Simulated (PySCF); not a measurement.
Series: (BN)n rings. Gas-phase values, no solvent. Each species was relaxed from one start; no search for lower structures was made at this level. Multiplicities of some members were assumed.

The HOMO from two functionals at the same geometries (CAM-B3LYP-D3(BJ)/def2-SVP), both in PySCF: PBE-D3(BJ)/def2-SVP and PBE0-D3(BJ)/def2-SVP. 

```tsv
species	PBE-D3(BJ)/def2-SVP (eV)
cyclo-B5N5	-7.12
cyclo-B8N8	-6.45
cyclo-B9N9	-6.66
cyclo-B10N10	-6.41
cyclo-B11N11	-6.55
cyclo-B12N12	-6.38
```

Q: What does PBE0-D3(BJ)/def2-SVP give for each?

A: 
- cyclo-B5N5: -8.38
- cyclo-B8N8: -7.67
- cyclo-B9N9: -7.88
- cyclo-B10N10: -7.61
- cyclo-B11N11: -7.76
- cyclo-B12N12: -7.58
Over these rows, drawn at random from the members with no instability flagged (it was tested for open shells, ions and some series alone), PBE minus PBE0-D3(BJ): mean +1.22 eV, from +1.20 eV to +1.26 eV.
